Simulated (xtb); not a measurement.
xtb input:

```bash
xtb mol.xyz --gfn 1 --sp --chrg -1 --uhf 0
```
mol.xyz:
```
13

C      2.12675844     0.17888209     0.17487657
C      0.64856003    -0.00949711     0.04830139
C     -0.04988205    -1.15757150    -0.09463979
C     -1.53500851    -0.99109820    -0.19388355
C     -1.66891107     0.36309806    -0.09770761
C     -0.35167504     1.11486723     0.06092011
H      2.41164443     0.66729318     1.11803181
H      2.64322334    -0.78553175     0.13822893
H      2.54366941     0.80433575    -0.62776919
H      0.44621070    -2.13028121    -0.13347928
H     -2.60657977     0.92026598    -0.12488136
H     -0.29471766     1.69729666     0.99549973
H     -0.16250121     1.83453799    -0.75283325
```

Question: What final total energy does it print?

Answer: -16.55326 Eh (GFN1-xTB).
